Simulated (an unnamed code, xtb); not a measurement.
**Ranking isomers of C5H6Si**

5 gas-phase structures of C5H6Si, from a drawn sample of its isomers (lower ones may exist). Each was relaxed with GFN2-xTB:

A. `C#CC1=CC[SiH2]1`, a singlet
B. `C#CC1=C[SiH2]C1`, a singlet
C. `C#C[SiH2]C#CC`, a singlet
D. `C#CC1([SiH3])C=C1`, a singlet
E. `C#CC#CC[SiH3]`, a singlet

Estimate their order in r2SCAN-D4/def2-SVP energy at these geometries, lowest first.

Calculated order at r2SCAN-D4/def2-SVP: A (0.000), B (0.026), C (0.191), E (0.615), D (1.830) eV. Less than 1 kcal/mol parts A and B, so the order within that pair means little. CCSD(T)/def2-SVP + ΔMP2/def2-TZVPP after further relaxation puts C lowest instead.

Energies above the lowest of each column, in eV; the last columns are at PBE-D3(BJ)/def2-SVP geometries and were run for some of them only (a dash: not run or not comparable):

```json
{"structure": "A", "GFN2-xTB": "0.001", "HF/STO-3G": "0.102", "r2SCAN-D4/def2-SVP": "0.000", "PBE-D3(BJ)/def2-SVP": "0.000", "CCSD(T)/def2-SVP + ΔMP2/def2-TZVPP": "0.086"}
{"structure": "B", "GFN2-xTB": "0.000", "HF/STO-3G": "0.163", "r2SCAN-D4/def2-SVP": "0.026", "PBE-D3(BJ)/def2-SVP": "0.052", "CCSD(T)/def2-SVP + ΔMP2/def2-TZVPP": "0.091"}
{"structure": "C", "GFN2-xTB": "0.321", "HF/STO-3G": "0.000", "r2SCAN-D4/def2-SVP": "0.191", "PBE-D3(BJ)/def2-SVP": "0.400", "CCSD(T)/def2-SVP + ΔMP2/def2-TZVPP": "0.000"}
{"structure": "E", "GFN2-xTB": "0.111", "HF/STO-3G": "0.727", "r2SCAN-D4/def2-SVP": "0.615", "PBE-D3(BJ)/def2-SVP": "0.689", "CCSD(T)/def2-SVP + ΔMP2/def2-TZVPP": "–"}
{"structure": "D", "GFN2-xTB": "1.205", "HF/STO-3G": "2.364", "r2SCAN-D4/def2-SVP": "1.830", "PBE-D3(BJ)/def2-SVP": "–", "CCSD(T)/def2-SVP + ΔMP2/def2-TZVPP": "–"}
```

CCSD(T)/def2-SVP + ΔMP2/def2-TZVPP puts C lowest of those it was run on; GFN2-xTB picks B, r2SCAN-D4/def2-SVP picks A, PBE-D3(BJ)/def2-SVP picks A. CCSD(T)/def2-SVP + ΔMP2/def2-TZVPP orders those it was run on as C (0.000), A (0.086), B (0.091) eV. Less than 1 kcal/mol parts A and B, so the order within that pair means little. C keeps a small imaginary mode. Frequencies (GFN2-xTB) were run for A, B, C alone. ΔMP2 is the change of the MP2 energy from the smaller to the larger basis.

Over these structures GFN2-xTB departs from r2SCAN-D4/def2-SVP by 0.288 eV on average once a common shift is removed. The r2SCAN-D4/def2-SVP energy: about 2.3 s on a shared host (unnamed code).

Hardware for the timed runs behind this: 2 threads of Intel Xeon at 2.7 GHz. The machines were shared with other jobs. The unnamed code was a development build.
